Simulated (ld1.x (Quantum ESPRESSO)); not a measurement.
# Building the TM semilocal potential for Lu (PBE, scalar-relativistic).

```json
{
 "Element": "lutetium",
 "Generator": "ld1.x (Quantum ESPRESSO) 7.5",
 "Type": "norm-conserving Troullier–Martins (semilocal form)",
 "Functional": "PBE",
 "Relativity": "scalar-relativistic",
 "Frozen core": "[Kr] 4d10",
 "Valence charge": "25",
 "Reference configuration": "4f14 5s2 5p6 5d1 6s1.75 6p0.25",
 "Partial waves": "5p (bound): rc 2.22 bohr; 5d (bound): rc 3.20 bohr; 4f (bound): rc 1.05 bohr; 5s (bound): rc 1.10 bohr",
 "Local potential": "the s channel",
 "Core correction": "Bessel-smoothed model core, default radius (core density twice the valence density)"
}
```

Occupied shells without a wave of their own: 6p, 6s. They enter only through the test configuration that unscreens the potential, and ld1.x also counts them in the model core charge.

All-electron outer shells of the reference configuration (PBE, scalar-relativistic, ld1.x):

| shell | level (eV) | outermost node (bohr) | outermost maximum (bohr) |
| --- | --- | --- | --- |
| 4p | -358.55 | 0.25 | 0.47 |
| 4d | -192.29 | 0.23 | 0.48 |
| 5s | -61.44 | 0.57 | 1.04 |
| 5p | -32.04 | 0.61 | 1.19 |
| 4f | -10.00 | – | 0.47 |
| 6s | -4.88 | 1.41 | 3.04 |
| 5d | -2.03 | 0.68 | 1.84 |
| 6p | -1.52 | 1.73 | 4.26 |

Calculated quality:

- Largest excitation error: -1082 meV (all-electron minus pseudo) for 4f14 5s2 5p6 5d0 6s0 6p0, out of 7 test configurations

A Bessel basis up to 400 Ry misses an occupied level by 0.02 Ry, so cutoffs and ghosts were not judged. ld1.x takes every shell without a wave as core, so the model core holds the 6p, 6s electrons as well and exchange and correlation see them twice. This cancels in the reference configuration, but the file is broken for other ones, and its errors say nothing about a proper core correction.

Generation and tests took about 3.2 s on one core of a shared server CPU.
